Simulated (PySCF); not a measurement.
**Diatomics of Sb with the sixth-period p block**

CCSD(T) with double-zeta basis sets in PySCF, for the lowest determinant that a PBE0 search found; no spin–orbit coupling. De refers to high-spin ground-configuration atoms.

```json
{"M": "Tl", "basis": "def2-SVP", "reference, frozen orbitals": "UHF, 8", "state (unpaired electrons)": "triplet (π ↑↑)", "Re (Å)": "3.055", "ωe (cm⁻¹)": "119", "De (eV)": "1.18"}
{"M": "Pb", "basis": "def2-SVP", "reference, frozen orbitals": "UHF, 8", "state (unpaired electrons)": "doublet (π ↑)", "Re (Å)": "2.770", "ωe (cm⁻¹)": "176", "De (eV)": "1.62"}
{"M": "At", "basis": "def2-SVP", "reference, frozen orbitals": "UHF, 8", "state (unpaired electrons)": "triplet (π ↑↑)", "Re (Å)": "2.848", "ωe (cm⁻¹)": "169", "De (eV)": "1.59"}
```

The shortest bond is that of SbPb (2.770 Å), the longest that of TlSb (3.055 Å).

The state changes along the series, so neighbouring rows are not always alike in their bonding.

Correlated steps freeze 8 core orbitals. Correlated levels converge slowly with the basis: in double zeta they bind strong bonds too weakly, by up to about 1 eV, and carry superposition errors of some tenths. These are scalar-relativistic numbers at best; spin–orbit coupling would shift them, the dissociation energy most. States were picked by a PBE0 search and need not be the measured ground states.
